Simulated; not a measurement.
Reactions of `CB[SiH2][SiH2]Cl`.

Program: an electronic-structure code. Geometries: PBE0-D4/def2-TZVP. ΔE: electronic, gas phase. CCSD(T)/CBS is the MP2 limit (def2-TZVPP, def2-QZVPP) plus CCSD(T) − MP2 in def2-TZVPP, frozen cores. This one scheme is used for every species. Triplets are unrestricted, without spin–orbit coupling. One conformer a species, not always the lowest. Close contacts that the SMILES don't draw, and that count in the energies: Cl···B 2.28 Å in `B[SiH2][SiH2]Cl`.

```
                                                                   reaction  CCSD(T)/CBS(def2) (kJ/mol)
      `CB[SiH2][SiH2]Cl` + `O[SiH](O)F` → `CBO[SiH](O)F` + `[SiH3][SiH2]Cl`                        -147
                      `CB[SiH2][SiH2]Cl` + `BN` → `BN[SiH2]Cl` + `CB[SiH3]`                         -40
                        `CB[SiH2][SiH2]Cl` + H₂O → `O[SiH2][SiH2]Cl` + `BC`                           ?
              `CB[SiH2][SiH2]Cl` + `N[Si]O` → `CO[Si]N` + `B[SiH2][SiH2]Cl`                         112
                        `CB[SiH2][SiH2]Cl` + NH₃ → `CB[SiH2]N` + `[SiH3]Cl`                         -25
                        `CB[SiH2][SiH2]Cl` + H₂S → `CB[SiH2]S` + `[SiH3]Cl`                           ?
                 `CB[SiH2][SiH2]Cl` → `B[SiH2][SiH2]Cl` + `[CH2]` (triplet)                         498
                     `CB[SiH2][SiH2]Cl` + CH₃OH → `CO[SiH2][SiH2]Cl` + `BC`                         -87
`CB[SiH2][SiH2]Cl` + `C=CN[SiH2]Cl` → `C=CN([SiH2]Cl)[SiH2]Cl` + `CB[SiH3]`                           ?
            `CB[SiH2][SiH2]Cl` + `N[SiH3]` → `[SiH3]N[SiH2][SiH2]Cl` + `BC`                         -58
```

**Question.** Fill in the missing values. (An estimate is asked.)

**Answer.** Computed: `CB[SiH2][SiH2]Cl` + H₂O → `O[SiH2][SiH2]Cl` + `BC`: -81.7 kJ/mol; `CB[SiH2][SiH2]Cl` + H₂S → `CB[SiH2]S` + `[SiH3]Cl`: -47.4 kJ/mol; `CB[SiH2][SiH2]Cl` + `C=CN[SiH2]Cl` → `C=CN([SiH2]Cl)[SiH2]Cl` + `CB[SiH3]`: -48.3 kJ/mol.

Largest T1 diagnostic: 0.014, for `N[Si]O`.

Wall times of runs on species here (3 to 14 atoms): PBE0-D4/def2-TZVPP single point (25 runs), 0.2 to 10 s each on 2 to 4 threads, plus one NVIDIA H100 GPU for one of the runs; PBE0-D4/def2-TZVP vibrational analysis (23 runs), 0.8 s to 4 min each on 2 to 4 threads, plus one NVIDIA H100 GPU for one of the runs. They ran on various AMD EPYC, Arm Neoverse and Intel Xeon processors (where recorded). Some hosts and some GPUs were shared, so the times are rough. The program was a development build.
